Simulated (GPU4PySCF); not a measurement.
Si(Ph)(OMe)3 (C₉H₁₄O₃Si), SMILES O(C)[Si](OC)(OC)c1ccccc1.

The structure is a stationary point at ωB97X-D3(BJ)/def2-TZVP. The isomer is the one that the SMILES or the coordinates give; other isomers of the formula were not compared. Other conformers were not sampled.

Level of theory: TDA-PBE/def2-SVPD run with GPU4PySCF.

Vertical excitations. 

Task: List the lowest excited states. (An estimate is asked for; the answer gives what the named calculation found.)

Result: 
```csv
state,energy (eV),λ (nm),f,main pairs
S1,4.92,252,0.018,"HOMO→LUMO 64 %, HOMO−2→LUMO 36 %"
S2,5.09,243,0.000,"HOMO→LUMO+1 67 %, HOMO−1→LUMO 31 %"
S3,5.19,239,0.003,HOMO−3→LUMO 93 %
S4,5.26,236,0.001,"HOMO−2→LUMO+1 48 %, HOMO−1→LUMO 23 %, HOMO−4→LUMO 20 %, HOMO→LUMO+1 9 %"
S5,5.34,232,0.005,"HOMO−4→LUMO 76 %, HOMO−2→LUMO+1 18 %"
S6,5.43,228,0.000,HOMO−3→LUMO+1 93 %
S7,5.48,226,0.007,HOMO−5→LUMO 86 %
S8,5.58,222,0.004,HOMO−4→LUMO+1 96 %
S9,5.69,218,0.000,HOMO−5→LUMO+1 100 %
S10,5.98,207,0.096,"HOMO−6→LUMO 38 %, HOMO−2→LUMO 30 %, HOMO→LUMO 16 %, HOMO−1→LUMO+1 10 %"
S11,6.15,202,0.000,HOMO→LUMO+2 100 %
S12,6.24,199,0.000,HOMO−1→LUMO+2 100 %
T1,4.15,299,0,"HOMO→LUMO 43 %, HOMO−1→LUMO+1 28 %, HOMO−2→LUMO 24 %"
T2,4.51,275,0,HOMO−1→LUMO 85 %
T3,4.61,269,0,"HOMO−1→LUMO+1 67 %, HOMO→LUMO 26 %"
T4,4.91,253,0,"HOMO→LUMO+1 62 %, HOMO−2→LUMO+1 10 %, HOMO−2→LUMO 9 %"
```
Triplets are in the Tamm–Dancoff approximation.
